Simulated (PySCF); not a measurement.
Compound: C₈H₆F₃ (charge +1).
Numbering: `[CH2+:1][c:2]1[cH:3][cH:4][cH:5][c:6]([C:7]([F:8])([F:9])[F:10])[cH:11]1` (hydrogens: H12, H13 on C1; H14 on C3; H15 on C4; H16 on C5; H17 on C11)

Geometry (GFN2-xTB, Å), atoms numbered from 1 in this order:
```
atom  x, y, z in Å
C1    -2.5417   -1.0265   -0.1262
C2    -1.4026   -0.2739   -0.0672
C3    -1.4616    1.1620   -0.0452
C4    -0.3077    1.9032    0.0110
C5     0.9350    1.2644    0.0474
C6     1.0206   -0.1386    0.0247
C7     2.3957   -0.7945    0.0960
F8     2.3557   -2.0543   -0.3301
F9     2.8350   -0.8024    1.3569
F10    3.2829   -0.1314   -0.6410
C11   -0.1130   -0.9074   -0.0282
H12   -2.5042   -2.1074   -0.1449
H13   -3.5219   -0.5699   -0.1574
H14   -2.4283    1.6445   -0.0747
H15   -0.3479    2.9823    0.0280
H16    1.8457    1.8493    0.0878
H17   -0.0488   -1.9872   -0.0468
```

The geometry is computed with GFN2-xTB (gas phase).

Masses are those of the commonest isotopes; rigid-rotor values at the optimised geometry. 

Task: Give the principal moments of inertia and the rotational constants in MHz.

Result: Ia = 234.10, Ib = 665.88, Ic = 811.84 u·Å²; 505379 MHz·u·Å²/I gives A = 2159, B = 759.0, C = 622.5 MHz.

Task: What kind of rotor is it?

Result: An asymmetric top. Ray's parameter κ = (2B − A − C)/(A − C) = -0.822; −1 is the prolate and +1 the oblate limit.

Task: Is it planar, by Δ = Ic − Ia − Ib?

Result: Not planar: Δ = Ic − Ia − Ib = -88.13 u·Å². For a rigid frame Δ = −2 Σ m c², so Σ m c² = 44.07 u·Å² lies off the ab plane: 0.00 from hydrogen and 44.06 from heavier atoms. The atom farthest from that plane is 1.23 Å away.

Task: Give the other two planar moments, Paa and Pbb, and the rms extents of the mass along the axes.

Result: Paa = Σ m a² = (Ib + Ic − Ia)/2 = 621.81 and Pbb = Σ m b² = (Ia + Ic − Ib)/2 = 190.03 u·Å². With the mass M = 159.04 u, the rms extents √(P/M) along a, b and c are 1.98, 1.09, 0.53 Å.

Task: Where do the levels up to J = 2 lie, in MHz?

Result: Above 0(0,0):
J = 1: 1(0,1) 1381, 1(1,1) 2781, 1(1,0) 2918
J = 2: 2(0,2) 4135, 2(1,2) 5408, 2(1,1) 5817, 2(2,1) 10017, 2(2,0) 10026
Those of J = 1 are B + C, A + C and A + B.

Task: Estimate the classical rotational partition function at 10 K, 25 K and 200 K.

Result: Point group C1, symmetry number σ = 1; q = (√π/σ)·√((kT/h)³/(ABC)), k/h = 20836.6 MHz/K: 5280 at 10 K, 20900 at 25 K, 472000 at 200 K.

No frequency check. No vibrational averaging or centrifugal distortion is included, and the geometry carries the error of its method.

Cost: the PBE0/pcSseg-1 NMR shielding run behind this (17 atoms in its input) took 42 s on one thread (processor not recorded).
